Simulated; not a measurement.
(LiOMe)2 ring (C₂H₆Li₂O₂), relaxed as a singlet with RKS r2SCAN-D4/def2-SVP, starting from the GFN2-xTB geometry. Force threshold 0.02 eV/Å.

Start:

```xyz
12

Li    0.6936    0.8751    0.0494
O    -0.8931    0.7522   -0.6751
C    -1.8227    1.5139   -1.3822
Li   -0.6934   -0.8772   -0.0495
O     0.8933   -0.7538    0.6732
C     1.8226   -1.5137    1.3823
H    -1.8991    1.1832   -2.4268
H    -1.5488    2.5760   -1.3940
H    -2.8247    1.4393   -0.9376
H     1.8971   -1.1807    2.4269
H     2.8246   -1.4378    0.9385
H     1.5505   -2.5765    1.3950
```

Task: Estimate the energy that the relaxation releases and the steps that it takes.

Result: 5.5 kJ/mol, in 5 steps; 12 s on 4 threads of Arm Neoverse V1 on a shared host. No frequencies were taken in this run, so the end may be a saddle point.

Task: Does the start keep its bonding and symmetry?

Result: By distances, no bond broke or formed. The bond that changes most is Li4–O5, from 1.75 to 1.77 Å (atoms count from 1). Point group Ci at the start, Ci at the end, both within 0.05 Å.

Task: Predict the relaxed structure.

Result: 
```xyz
12

Li    0.696    0.887    0.047
O    -0.912    0.755   -0.692
C    -1.828    1.515   -1.387
Li   -0.696   -0.888   -0.048
O     0.912   -0.755    0.691
C     1.828   -1.515    1.387
H    -1.933    1.211   -2.456
H    -1.571    2.600   -1.411
H    -2.857    1.466   -0.959
H     1.932   -1.211    2.456
H     2.857   -1.465    0.960
H     1.571   -2.600    1.411
```
Bond lengths (bridged metal pairs left out): 4 × Li–O 1.77 to 1.78 Å; 2 × C–O 1.38 Å; 6 × C–H 1.11 to 1.12 Å.
